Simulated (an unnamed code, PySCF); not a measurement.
Reaction R1 → P1, each structure at its B3LYP-D3(BJ)/def2-TZVP stationary point, reached from a drawn start; harmonic modes at that level show minima.
R1, BClH6OSn (SMILES B[O][SnH3].Cl) (charge 0, multiplicity 1, Z-matrix in Å and degrees):
```
O
B 1 1.3453
H 2 1.1965 1 118.05
H 2 1.2016 3 121.39 1 -179.99
Sn 1 2.0259 2 127.83 3 -180.00
H 5 1.6996 1 103.63 2 -120.31
H 5 1.6996 6 114.40 1 112.12
H 5 1.7038 6 114.38 7 134.67
H 1 1.7622 2 123.26 3 0.01
Cl 9 1.3125 1 166.10 2 -179.99
```
P1, BClH6OSn (SMILES B[O][SnH3].Cl) (charge 0, multiplicity 1, Z-matrix in Å and degrees):
```
O
B 1 1.3461
H 2 1.1959 1 118.27
H 2 1.2029 3 121.27 1 -180.00
Sn 1 2.0267 2 125.36 3 -180.00
H 5 1.6972 1 102.45 2 180.00
H 5 1.7029 6 114.71 1 -112.91
H 5 1.7029 6 114.71 7 -134.18
H 1 1.7634 2 120.39 3 0.00
Cl 9 1.3116 1 171.77 2 -180.00
```

P less R. No zero-point or thermal terms; no spin–orbit coupling. One arrangement of each flexible species, with no search for the lowest. No counterpoise correction.

Cores are frozen in the correlated methods. In cc and def2 sets filled d and f shells under p-block atoms count as core. CBS: X⁻³ extrapolation of the correlation energy, Hartree–Fock from the larger set.

Run with the unnamed code; PySCF for the D3/D4 terms. No computed number here is a measurement. Elements past Kr take the def2 small-core potentials, without spin–orbit coupling.

Give the reaction energy at the level MP2/CBS(def2-TZVPPD, def2-QZVPPD) + ΔCCSD(T)/def2-TZVPPD.

0.1 kcal/mol

Predict the reaction energy from B2PLYP-D3(BJ)/def2-TZVPPD.

0.1 kcal/mol

What reaction energy does BHLYP-D4/def2-TZVPPD give?

0.1 kcal/mol
